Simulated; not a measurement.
Results of a calculation; reference values are marked as such.
Lr16+, 87 electrons, occupied as [Hg] 5f7.

Code: a radial shooting solver on a logarithmic mesh with Libxc functionals. Model: non-relativistic Kohn-Sham, LDA (Slater exchange, Perdew-Wang correlation), spin-unpolarised, spherical densities, point nucleus; relativity is left out, which matters for an element this heavy.

Energy parts (eV):
part                       energy
total                  -910776.10
kinetic                 910570.10
electron-nucleus      -2133409.73
Hartree                 325661.65
exchange-correlation    -13598.12

Orbitals (lengths in bohr, moments of r in powers of bohr; <r^-3> diverges for s and p1/2):
orbital  occ.  eigenvalue (eV)  <r^-3>  <1/r>      <r>       <r^4>
1s          2        -127270.9       -  102.4  0.01468   2.081e-07
2s          2        -22853.01       -  24.40  0.06116  0.00003195
2p          6        -22209.31   40020  24.46  0.05149  0.00001966
3s          2        -6212.742       -  9.707   0.1509   0.0009909
3p          6        -5888.865    9288  9.682   0.1427   0.0008490
3d         10        -5281.593    1712  9.648   0.1230   0.0005285
4s          2        -1890.979       -  4.501   0.3155     0.01758
4p          6        -1735.263    2541  4.434   0.3130     0.01761
4d         10        -1442.779   437.5  4.303   0.3053     0.01717
4f         14        -1032.903   120.1  4.108   0.2850     0.01485
5s          2        -656.2527       -  2.205   0.6215      0.2548
5p          6        -590.2875   702.2  2.127   0.6382      0.2888
5d         10        -471.1925   108.1  1.961   0.6774      0.3838
5f          7        -321.0918   22.75  1.664   0.7696      0.6987
6s          2        -302.2053       -  1.138    1.167       3.014

The highest occupied level is 6s at -302.21 eV. The electron density at the nucleus is 7.91e+05 e/bohr^3. The density falls to 0.001 e/bohr^3 at r = 2.19 bohr. For comparison, the ionisation energy in NIST's Atomic Spectra Database is 344 eV (theoretical). In exact Kohn-Sham theory the highest level is minus the ionisation energy, but local and semilocal functionals leave it too shallow, through self-interaction and a potential that decays too fast; potentials with the right tail come closer.

Beside tabulated values, note that spin-unpolarised runs miss the spin-polarisation part of the exchange energy of open shells.

The calculation behind this needed 0.12 s of wall time on one thread (processor not recorded).
